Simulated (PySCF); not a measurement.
Compound: C₁₁H₉N.
Atom-mapped SMILES: `[cH:1]1[cH:2][cH:3][c:4](-[c:5]2[cH:6][cH:7][cH:8][cH:9][n:10]2)[cH:11][cH:12]1` (hydrogens: H13 on C1; H14 on C2; H15 on C3; H16 on C6; H17 on C7; H18 on C8; H19 on C9; H20 on C11; H21 on C12)

The same species was optimised twice, with GFN2-xTB and with PBE0-D3(BJ)/def2-SVP (PySCF), and the same property calculations (PySCF, gas phase) were run on both structures.

```
     coordinate  GFN2-xTB  PBE0-D3(BJ)/def2-SVP  change
      C4–C5 (Å)     1.471                 1.485  +0.014
    C11–C12 (Å)     1.380                 1.391  +0.011
      C1–C2 (Å)     1.384                 1.394  +0.010
     C9–N10 (Å)     1.316                 1.325  +0.009
      C2–C3 (Å)     1.383                 1.392  +0.009
     C1–C12 (Å)     1.386                 1.395  +0.009
      C3–C4 (Å)     1.394                 1.402  +0.008
      C8–C9 (Å)     1.387                 1.394  +0.007
      C6–C7 (Å)     1.383                 1.390  +0.007
      C7–C8 (Å)     1.386                 1.392  +0.006
      C5–C6 (Å)     1.398                 1.404  +0.006
     C4–C11 (Å)     1.396                 1.403  +0.007
     C5–N10 (Å)     1.334                 1.339  +0.005
   C4–C5–C6 (°)     123.4                 122.4    -1.0
  C4–C5–N10 (°)     115.8                 116.6    +0.8
  C5–C4–C11 (°)     118.7                 119.1    +0.4
   C3–C4–C5 (°)     123.0                 122.6    -0.4
   C2–C3–C4 (°)     120.6                 120.9    +0.3
   C1–C2–C3 (°)     120.4                 120.2    -0.2
 C1–C12–C11 (°)     120.2                 120.3    +0.1
  C8–C9–N10 (°)     123.6                 123.5    -0.1
C3–C4–C5–C6 (°)         0                     3      +3
```

Rotational constants: A = 2951, B = 578.8, C = 483.9 MHz (GFN2-xTB) against A = 2918, B = 570.6, C = 477.4 MHz (PBE0-D3(BJ)/def2-SVP).

On the GFN2-xTB structure: HOMO (eV) -6.69 [PBE0/pcSseg-1]; LUMO (eV) -1.36 [PBE0/pcSseg-1]; dipole (D) 1.77 [PBE0/pcSseg-1]; GIAO shielding of C1 (ppm) 51.3 [PBE0/pcSseg-1]; GIAO shielding of C2/C12 (mean) (ppm) 52.9 [PBE0/pcSseg-1]; GIAO shielding of C3/C11 (mean) (ppm) 55.2 [PBE0/pcSseg-1]; GIAO shielding of C4 (ppm) 45.2 [PBE0/pcSseg-1]; GIAO shielding of C5 (ppm) 27.1 [PBE0/pcSseg-1]; GIAO shielding of C6 (ppm) 64.9 [PBE0/pcSseg-1]; GIAO shielding of C7 (ppm) 44.1 [PBE0/pcSseg-1]; GIAO shielding of C8 (ppm) 60.1 [PBE0/pcSseg-1].

**Question.** What do these properties become on the PBE0-D3(BJ)/def2-SVP structure?

**Answer.** 
```json
{"property": "HOMO (eV)", "level": "PBE0/pcSseg-1", "on GFN2-xTB": "-6.69", "on PBE0-D3(BJ)/def2-SVP": "-6.71", "change": "-0.02"}
{"property": "LUMO (eV)", "level": "PBE0/pcSseg-1", "on GFN2-xTB": "-1.36", "on PBE0-D3(BJ)/def2-SVP": "-1.39", "change": "-0.03"}
{"property": "dipole (D)", "level": "PBE0/pcSseg-1", "on GFN2-xTB": "1.77", "on PBE0-D3(BJ)/def2-SVP": "1.79", "change": "+0.02"}
{"property": "energy, GFN2-xTB geometry as zero (kcal/mol)", "level": "PBE0/pcSseg-1", "on GFN2-xTB": "0.0", "on PBE0-D3(BJ)/def2-SVP": "-0.4", "change": "-0.4"}
{"property": "GIAO shielding of C1 (ppm)", "level": "PBE0/pcSseg-1", "on GFN2-xTB": "51.3", "on PBE0-D3(BJ)/def2-SVP": "49.0", "change": "-2.3"}
{"property": "GIAO shielding of C2/C12 (mean) (ppm)", "level": "PBE0/pcSseg-1", "on GFN2-xTB": "52.9", "on PBE0-D3(BJ)/def2-SVP": "50.6", "change": "-2.3"}
{"property": "GIAO shielding of C3/C11 (mean) (ppm)", "level": "PBE0/pcSseg-1", "on GFN2-xTB": "55.2", "on PBE0-D3(BJ)/def2-SVP": "53.2", "change": "-2.0"}
{"property": "GIAO shielding of C4 (ppm)", "level": "PBE0/pcSseg-1", "on GFN2-xTB": "45.2", "on PBE0-D3(BJ)/def2-SVP": "43.1", "change": "-2.1"}
{"property": "GIAO shielding of C5 (ppm)", "level": "PBE0/pcSseg-1", "on GFN2-xTB": "27.1", "on PBE0-D3(BJ)/def2-SVP": "25.3", "change": "-1.8"}
{"property": "GIAO shielding of C6 (ppm)", "level": "PBE0/pcSseg-1", "on GFN2-xTB": "64.9", "on PBE0-D3(BJ)/def2-SVP": "62.6", "change": "-2.3"}
{"property": "GIAO shielding of C7 (ppm)", "level": "PBE0/pcSseg-1", "on GFN2-xTB": "44.1", "on PBE0-D3(BJ)/def2-SVP": "42.5", "change": "-1.6"}
{"property": "GIAO shielding of C8 (ppm)", "level": "PBE0/pcSseg-1", "on GFN2-xTB": "60.1", "on PBE0-D3(BJ)/def2-SVP": "57.5", "change": "-2.6"}
```

The heavy atoms differ by 0.032 Å rms after alignment. Among bonds between heavy atoms C4–C5 changes most (+0.014 Å). Changes are differences of the printed values. Neither structure is proved a minimum here.

Shape of the structure used: `[cH:1]1[cH:2][cH:3][c:4](-[c:5]2[cH:6][cH:7][cH:8][cH:9][n:10]2)[cH:11][cH:12]1`: C3–C4–C5–C6 3°.

Wall-clock times with 21 atoms in the input: PBE0/pcSseg-1 NMR shielding (2 runs), 35 to 46 s each on 1 to 2 threads; PBE0-D3(BJ)/def2-SVP geometry optimisation, 2 min on 2 threads. They ran on Intel Xeon Platinum 8488C (where recorded). Each time covers all that its run computed. Some hosts were shared with other jobs.
